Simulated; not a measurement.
Cf2+, configuration [Rn] 5f9 6d1 (not the ground configuration).

Calculated with a radial shooting solver on a logarithmic mesh with Libxc functionals: Dirac Kohn-Sham, PBE, spin-unpolarised, spherical densities, point nucleus; open shells are shared between the two j in proportion to 2j + 1.

Energy parts (eV):
| part | energy |
|---|---|
| total | -900921.15 |
| kinetic | 1150915.76 |
| electron-nucleus | -2368152.35 |
| Hartree | 330987.91 |
| exchange-correlation | -14672.47 |

Orbitals (lengths in bohr, moments of r in powers of bohr; <r^-3> diverges for s and p1/2; r(90%) holds 90 % of the orbital's charge):
orbital     occ.  eigenvalue (eV)  r(90%)  <r^-3>
1s1/2          2        -135473.0  0.0231       -
2s1/2          2        -25940.62  0.0813       -
2p1/2          2        -25050.15  0.0700       -
2p3/2          4        -19776.85  0.0848   44560
3s1/2          2        -6691.289   0.197       -
3p1/2          2        -6289.129   0.190       -
3p3/2          4        -5053.757   0.217   11370
3d3/2          4        -4438.588   0.193    2036
3d5/2          6        -4198.022   0.201    1506
4s1/2          2        -1779.800   0.413       -
4p1/2          2        -1595.774   0.414       -
4p3/2          4        -1263.516   0.467    3107
4d3/2          4        -977.5006   0.471   529.6
4d5/2          6        -917.9770   0.486   380.3
4f5/2          6        -541.2113   0.482   97.58
4f7/2          8        -524.8980   0.489   90.51
5s1/2          2        -419.9831   0.831       -
5p1/2          2        -345.3376   0.865       -
5p3/2          4        -260.8533   0.979   786.0
5d3/2          4        -152.6895    1.10   114.2
5d5/2          6        -140.1167    1.14   80.52
5f5/2    3.85714         -23.2612    1.79   10.87
5f7/2    5.14286         -21.5389    1.86   9.757
6s1/2          2         -73.9727    1.84       -
6p1/2          2         -51.7358    2.07       -
6p3/2          4         -38.1150    2.44   118.5
6d3/2        0.4         -15.0949    3.78   8.226
6d5/2        0.6         -14.2208    3.98   5.500
7s1/2          0         -16.3465    4.62       -
7p1/2          0         -11.9802    5.50       -
7p3/2          0         -10.3076    6.21   15.71

The highest occupied level is 6d5/2 at -14.221 eV. The configuration is held as typed, so some empty levels lie below it. Summed over all electrons, <r^2> = 57.81 bohr^2, which gives a Langevin (diamagnetic) susceptibility term of -45.8 x 10^-6 cm^3/mol.

Run time: the run behind this took 0.35 s on one thread (processor not recorded).
